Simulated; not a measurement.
# Abstraction of F: BCl2F + NO → BCl2 + NOF

Species: BCl2F (dichlorofluoroborane) `FB(Cl)Cl`, singlet; NO (nitric oxide), doublet; BCl2 `Cl[B]Cl`, doublet; NOF (nitrosyl fluoride) `O=NF`, singlet. A radical takes F: the energy is the difference in strength between the B–F bond broken and the N–F bond made.

Shapes, held fixed at every level: PBE0-D4/def2-TZVP. Programs: an electronic-structure code. The zero-point and thermal change to 298 K, harmonic and unscaled (PBE0-D4/def2-TZVP), is -4.3 kJ/mol.

```json
{"level": "HF/def2-TZVPP", "kind": "Hartree–Fock", "ΔH(298 K) (kJ/mol)": "+511.1", "less CCSD(T)/CBS estimate": "+74.3", "core time (sum over the molecules)": "–"}
{"level": "r2SCAN-D4/def2-TZVPP", "kind": "meta-GGA", "ΔH(298 K) (kJ/mol)": "+396.7", "less CCSD(T)/CBS estimate": "-40.1", "core time (sum over the molecules)": "22 s"}
{"level": "r2SCAN0-D4/def2-TZVPP", "kind": "global hybrid", "ΔH(298 K) (kJ/mol)": "+433.1", "less CCSD(T)/CBS estimate": "-3.7", "core time (sum over the molecules)": "20 s"}
{"level": "wB97X-V/def2-TZVPP", "kind": "range-separated hybrid", "ΔH(298 K) (kJ/mol)": "+438.7", "less CCSD(T)/CBS estimate": "+1.9", "core time (sum over the molecules)": "25 s"}
{"level": "CCSD(T)/def2-SVP", "kind": "coupled cluster or CI", "ΔH(298 K) (kJ/mol)": "+463.3", "less CCSD(T)/CBS estimate": "+26.5", "core time (sum over the molecules)": "7.7 s"}
{"level": "CCSD(T)/def2-TZVPP", "kind": "coupled cluster or CI", "ΔH(298 K) (kJ/mol)": "+440.6", "less CCSD(T)/CBS estimate": "+3.8", "core time (sum over the molecules)": "43 s"}
{"level": "CCSD/def2-TZVPP", "kind": "coupled cluster or CI", "ΔH(298 K) (kJ/mol)": "+458.6", "less CCSD(T)/CBS estimate": "+21.8", "core time (sum over the molecules)": "–"}
{"level": "CCSD(T)/CBS estimate", "kind": "coupled cluster or CI", "ΔH(298 K) (kJ/mol)": "+436.8", "less CCSD(T)/CBS estimate": "0.0", "core time (sum over the molecules)": "5 min"}
```

The highest level, CCSD(T)/CBS estimate, gives ΔH(298 K) = +436.8 kJ/mol; the levels span +396.7 to +511.1. The column of differences is taken from that level and isn't an error. No measured value is set beside it here. Open shells run unrestricted. The CBS estimate extrapolates MP2 from def2-TZVPP and def2-QZVPP and adds CCSD(T) − MP2 in the triple-zeta set, cores frozen. Core time is wall time times threads, on shared x86 and Arm servers, and rough.

Wall-clock times with 2 to 4 atoms in the input, where recorded: CCSD(T)/def2-SVP single point (4 runs), 0.45 to 0.8 s each; r2SCAN0-D4/def2-TZVPP single point (4 runs), 0.75 to 3.8 s each; r2SCAN-D4/def2-TZVPP single point (4 runs), 1.1 to 3.6 s each; wB97X-V/def2-TZVPP single point (4 runs), 1.1 to 4.2 s each; CCSD(T)/def2-TZVPP single point (4 runs), 1.7 to 6.5 s each; PBE0-D4/def2-TZVP vibrational analysis (4 runs), 3.5 to 12 s each. They ran on 2 to 4 threads of AMD EPYC 7R13 or Arm Neoverse V1 (where recorded). Launch command of the longest: `dft run in.yaml --threads 4 --pin off --events-out ev --progress --plain --max-ram 10444MiB`. Each time covers all that its run computed. Some hosts were shared with other jobs. The program was a development build.
